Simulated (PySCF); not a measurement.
Choosing a molecule for a target property.

Species are written as SMILES; each is one conformer at its optimised geometry, gas phase, non-relativistic unless stated. Electronic properties by PySCF.

Dipoles, sizes and rotational constants follow the conformer. The torsions of the flexible species, by atom-mapped SMILES:
- `[SiH3:1][O:2][SiH2:3][CH:4]1[CH2:5][CH2:6]1`: O2–Si3–C4–C5 35°
- `[CH3:1][O:2][c:3]1[cH:4][cH:5][c:6]([CH3:7])[o+:8][cH:9]1`: C1–O2–C3–C4 0°
- `[PH2:1][SiH2:2][C@H:3]1[CH:4]=[C:5]([Cl:6])[CH2:7]1`: P1–Si2–C3–C4 73°, H–P1–Si2–C3 -79°, H–P1–Si2–C3 -172°
- `[CH3:1][CH2:2][CH2:3][CH:4]([CH3:5])[CH3:6]`: C1–C2–C3–C4 -174°, C2–C3–C4–C5 174°
- `[NH2:1][SiH:2]([NH2:3])[PH2:4]`: H–N1–Si2–N3 40°, H–N1–Si2–N3 177°, H–N3–Si2–N1 -167°, H–N3–Si2–N1 56°, H–P4–Si2–N1 -54°, H–P4–Si2–N1 39°
- `[CH2:1]=[C:2]([CH:3]=[O:4])[C@H:5]([F:6])[CH2:7][F:8]`: C1–C2–C3–O4 179°, C1–C2–C5–F6 16°, C2–C5–C7–F8 45°
- `[CH3:1][CH2:2][C:3]([F:4])([F:5])[F:6]`: C1–C2–C3–F4 -60°
- `[CH2:1]=[N:2][C:3](=[CH2:4])[O:5][SiH2:6][CH3:7]`: C1–N2–C3–C4 179°, N2–C3–O5–Si6 173°, C3–O5–Si6–C7 -178°
- `[OH:1][SiH2:2]/[N:3]=[CH:4]\[CH:5]1[CH2:6][CH2:7]1`: O1–Si2–N3–C4 -141°, N3–C4–C5–C6 146°, H–O1–Si2–N3 -36°

**Question.** Wanted: HOMO–LUMO gap between 6.95 eV and 9 eV (PBE0/def2-SVPD) and smallest rotational constant below 2 GHz (GFN2-xTB), at GFN2-xTB geometries. Which candidate meets both?
A. `N[SiH](N)P`
B. `C=C(C=O)[C@H](F)CF`
C. `COc1ccc(C)[o+]c1`
D. `CCC(F)(F)F`
E. `P[SiH2][C@H]1C=C(Cl)C1`
F. `[SiH3]O[SiH2]C1CC1`
G. `C(CC)C(C)C`

**Answer.** F. Computed values:
```
               species  HOMO–LUMO gap  smallest rotational constant
      COc1ccc(C)[o+]c1        4.64 eV                     0.842 GHz
    C=C(C=O)[C@H](F)CF        5.79 eV                     1.422 GHz
P[SiH2][C@H]1C=C(Cl)C1        6.87 eV                     0.529 GHz
            N[SiH](N)P        7.02 eV                     2.209 GHz
    [SiH3]O[SiH2]C1CC1        8.05 eV                     1.160 GHz
            C(CC)C(C)C        9.48 eV                     1.492 GHz
            CCC(F)(F)F       11.05 eV                     2.744 GHz
```

**Question.** Wanted: static isotropic polarisability between 80 au and 100 au (PBE0/def2-SVPD) and lowest singlet excitation above 6.5 eV (TDDFT PBE0/def2-SVPD), at GFN2-xTB geometries. Which candidate meets both?
A. `N[SiH](P)N`
B. `[SiH3]O[SiH2]C1CC1`
C. `CCCC(C)C`
D. `O([SiH2]C)C(N=C)=C`
E. `O=CC([C@H](F)CF)=C`
F. `CCC(F)(F)F`
G. `P[SiH2][C@H]1C=C(Cl)C1`

**Answer.** B. Computed values:
```csv
species,static isotropic polarisability,lowest singlet excitation
CCC(F)(F)F,40.6 au,9.80 eV
O=CC([C@H](F)CF)=C,65.2 au,3.77 eV
N[SiH](P)N,71.5 au,5.85 eV
CCCC(C)C,75.1 au,8.36 eV
[SiH3]O[SiH2]C1CC1,86.4 au,6.86 eV
O([SiH2]C)C(N=C)=C,89.1 au,4.51 eV
P[SiH2][C@H]1C=C(Cl)C1,114.9 au,6.19 eV
```

**Question.** Wanted: dipole moment between 1.3 D and 2.3 D (PBE0/def2-SVPD) and electronic spatial extent ⟨r²⟩ about the centre of nuclear charge below 1000 bohr² (PBE0/def2-SVPD), at GFN2-xTB geometries. Which candidate meets both?
A. `[SiH3]O[SiH2]C1CC1`
B. `O=CC([C@H](F)CF)=C`
C. `P[SiH2][C@H]1C=C(Cl)C1`
D. `O([SiH2]C)C(N=C)=C`
E. `N[SiH](P)N`
F. `CCC(F)(F)F`
G. `CCCC(C)C`

**Answer.** B. Computed values:
```
               species  dipole moment  electronic spatial extent ⟨r²⟩ about the centre of nuclear charge
              CCCC(C)C         0.13 D                                                          890 bohr²
    [SiH3]O[SiH2]C1CC1         0.87 D                                                         1081 bohr²
P[SiH2][C@H]1C=C(Cl)C1         1.03 D                                                         1981 bohr²
            N[SiH](P)N         1.19 D                                                          588 bohr²
    O=CC([C@H](F)CF)=C         1.44 D                                                          917 bohr²
    O([SiH2]C)C(N=C)=C         2.01 D                                                         1148 bohr²
            CCC(F)(F)F         2.53 D                                                          529 bohr²
```

**Question.** Wanted: lowest triplet excitation (Tamm–Dancoff) above 9 eV (TDA PBE0/def2-SVPD) and HOMO energy below -7.6 eV (PBE0/def2-SVPD), at GFN2-xTB geometries. Which candidate meets both?
A. `CCC(F)(F)F`
B. `N[SiH](N)P`
C. `C1([SiH2]O[SiH3])CC1`
D. `O[SiH2]/N=C\C1CC1`
E. `COc1ccc(C)[o+]c1`
F. `[C@@H]1([SiH2]P)CC(=C1)Cl`
G. `CCCC(C)C`

**Answer.** A. Computed values:
| species | lowest triplet excitation (Tamm–Dancoff) | HOMO energy |
| --- | --- | --- |
| COc1ccc(C)[o+]c1 | 2.48 eV | -11.87 eV |
| O[SiH2]/N=C\C1CC1 | 3.78 eV | -6.96 eV |
| [C@@H]1([SiH2]P)CC(=C1)Cl | 4.06 eV | -7.08 eV |
| N[SiH](N)P | 5.39 eV | -6.71 eV |
| C1([SiH2]O[SiH3])CC1 | 6.61 eV | -8.04 eV |
| CCCC(C)C | 8.23 eV | -8.65 eV |
| CCC(F)(F)F | 9.52 eV | -10.41 eV |

Cost: 9 timed runs behind this (TDDFT PBE0/def2-SVPD; inputs of 11 to 20 atoms) took 17 s to 1.9 min of wall time each (median 46 s), on one thread of various Arm Neoverse and Intel Xeon processors (where recorded). Some hosts were shared with other jobs.
